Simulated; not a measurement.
Sc3+, 18 electrons, occupied as [Ar] (the NIST ground configuration). All-electron calculation, non-relativistic Kohn-Sham, LDA (Slater exchange, Perdew-Wang correlation), spin-polarised, spherical densities, point nucleus. Program: a radial shooting solver on a logarithmic mesh with Libxc functionals.

Radial electron density D(r) = 4 pi r^2 rho(r):

| r (bohr) | D(r) (e/bohr) |
|---|---|
| 0.00539 | 1.791 |
| 0.006078 | 2.213 |
| 0.006853 | 2.723 |
| 0.007665 | 3.292 |
| 0.008642 | 4.017 |
| 0.009744 | 4.877 |
| 0.0109 | 5.813 |
| 0.01229 | 6.973 |
| 0.01385 | 8.302 |
| 0.0155 | 9.698 |
| 0.01747 | 11.35 |
| 0.01954 | 13.03 |
| 0.02204 | 14.93 |
| 0.02484 | 16.90 |
| 0.02779 | 18.72 |
| 0.03133 | 20.57 |
| 0.03533 | 22.20 |
| 0.03951 | 23.43 |
| 0.04455 | 24.32 |
| 0.05023 | 24.68 |
| 0.05618 | 24.51 |
| 0.06335 | 23.79 |
| 0.07085 | 22.72 |
| 0.07989 | 21.32 |
| 0.09007 | 19.92 |
| 0.1007 | 18.89 |
| 0.1136 | 18.36 |
| 0.1281 | 18.63 |
| 0.1433 | 19.63 |
| 0.1615 | 21.35 |
| 0.1807 | 23.24 |
| 0.2037 | 25.07 |
| 0.2297 | 26.13 |
| 0.2569 | 25.98 |
| 0.2896 | 24.40 |
| 0.3266 | 21.44 |
| 0.3653 | 17.85 |
| 0.4118 | 13.79 |
| 0.4643 | 10.27 |
| 0.5194 | 8.000 |
| 0.5856 | 6.893 |
| 0.655 | 6.936 |
| 0.7385 | 7.646 |
| 0.8327 | 8.405 |
| 0.9314 | 8.670 |
| 1.05 | 8.219 |
| 1.184 | 7.055 |
| 1.324 | 5.569 |
| 1.493 | 3.895 |
| 1.684 | 2.431 |
| 1.883 | 1.404 |
| 2.123 | 0.6866 |
| 2.375 | 0.3095 |
| 2.677 | 0.1132 |
| 3.019 | 0.03478 |
| 3.377 | 0.009716 |
| 3.807 | 0.002014 |

D(r) has 3 maxima, at r = 0.0510, 0.239, 0.924 bohr, and minima at 0.116, 0.614 bohr, inside which lie 2.15, 10.37 electrons.

Timing: the calculation behind this took 0.18 s (wall time) on one thread (processor not recorded).
